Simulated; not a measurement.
CH2Si, SMILES `C=[Si]` (charge 0, multiplicity 1).

Z-matrix (Å, degrees):
```
C
H 1 1.0889
H 1 1.0890 2 112.85
Si 1 1.7059 2 123.66 3 180.00
```
Charge 0, multiplicity 1.

Problem. Give the natural occupations of the active orbitals, the CASSCF energy and the corrected energy for frozen-core SC-NEVPT2@CASSCF(2e,2o)/cc-pVTZ // B3LYP-D3(BJ)/def2-TZVP run with an electronic-structure code.

Solution. 
- natural occupations: 1.90, 0.10
- CASSCF energy: -327.9236 Ha
- corrected energy: -328.1635 Ha
